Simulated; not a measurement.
Two isomers of C8H16: A = `C=CCCCCCC`, B = `C[C@@H]1CCC[C@H](C)C1`.

Gas-phase electronic energies from the program, PBE0-D4/def2-TZVP geometries. CCSD(T)/CBS is the MP2 limit (def2-TZVPP, def2-QZVPP) plus CCSD(T) − MP2 in def2-TZVPP, frozen cores. Functionals use def2-TZVPP. B3LYP here is the variant with VWN-RPA as its local correlation; programs differ in this. One conformer a species, not always the lowest.

A:

```xyz
24

C    -1.716    3.178   -1.275
C    -0.964    2.160   -0.877
C    -0.392    2.008    0.493
C    -0.961    0.816    1.269
C    -0.782   -0.541    0.600
C     0.665   -0.932    0.344
C     0.813   -2.332   -0.228
C     2.258   -2.717   -0.491
H    -2.111    3.235   -2.282
H    -1.959    3.996   -0.603
H    -0.744    1.366   -1.587
H     0.696    1.901    0.419
H    -0.575    2.923    1.064
H    -2.029    0.991    1.439
H    -0.489    0.792    2.258
H    -1.246   -1.304    1.236
H    -1.337   -0.567   -0.344
H     1.232   -0.860    1.281
H     1.132   -0.217   -0.344
H     0.359   -3.052    0.462
H     0.238   -2.402   -1.159
H     2.339   -3.726   -0.901
H     2.725   -2.031   -1.204
H     2.848   -2.684    0.430
```

B:

```xyz
24

C    -1.270    1.470   -1.906
C    -0.585    1.047   -0.618
C     0.922    1.262   -0.687
C     1.619    0.816    0.589
C     1.292   -0.632    0.921
C    -0.211   -0.871    1.008
C    -0.530   -2.325    1.312
C    -0.892   -0.406   -0.274
H    -1.071    2.519   -2.138
H    -2.354    1.339   -1.843
H    -0.913    0.870   -2.749
H    -0.973    1.671    0.199
H     1.320    0.693   -1.538
H     1.139    2.316   -0.892
H     2.701    0.948    0.497
H     1.298    1.457    1.419
H     1.706   -1.287    0.142
H     1.771   -0.927    1.860
H    -0.598   -0.254    1.833
H    -1.608   -2.486    1.400
H    -0.064   -2.648    2.247
H    -0.161   -2.976    0.514
H    -1.976   -0.548   -0.192
H    -0.560   -1.046   -1.104
```

Which isomer does CCSD(T)/CBS put lower? Give the gap. (Estimate.)

Computed: B, by 25.8 kcal/mol.

Give E(B) − E(A) in kcal/mol with MP2/def2-TZVPP, B3LYP, r2SCAN-D4, PBE0-D4, B3LYP-D4, HF/def2-TZVPP, PBE-D4. (Estimate.)

The program gave: MP2/def2-TZVPP -28.9, B3LYP -19.5, r2SCAN-D4 -26.5, PBE0-D4 -28.5, B3LYP-D4 -22.6, HF/def2-TZVPP -19.8, PBE-D4 -25.6. None reverses the order clearly.

Largest T1 diagnostic: 0.009.

The D4 term adds −3.1 kcal/mol with B3LYP and −1.6 kcal/mol with PBE0; it sums over pairs of atoms, weighted by their polarisabilities, and B3LYP, whose exchange is more repulsive, gets the larger term. From PBE to PBE0 (25 % exact exchange), in def2-TZVPP and without D4, E(B) − E(A) moves by −3.2 kcal/mol.

Wall-clock times of runs on species here (24 atoms): PBE-D4/def2-TZVPP single point (2 runs), 3.3 to 3.6 s each; PBE0-D4/def2-TZVPP single point (2 runs), 4 to 4.1 s each; r2SCAN-D4/def2-TZVPP single point (2 runs), 3.9 to 4.1 s each; MP2/def2-QZVPP single point (2 runs), 5.5 to 13 s each; PBE0-D4/def2-TZVP relaxation (2 runs), 9.5 to 18 s each; CCSD(T)/def2-TZVPP single point (2 runs), 27 to 39 s each. They ran on one NVIDIA H100 GPU, with 4 threads of AMD EPYC 7R13. The hosts and some GPUs were shared with other jobs. The program was a development build.
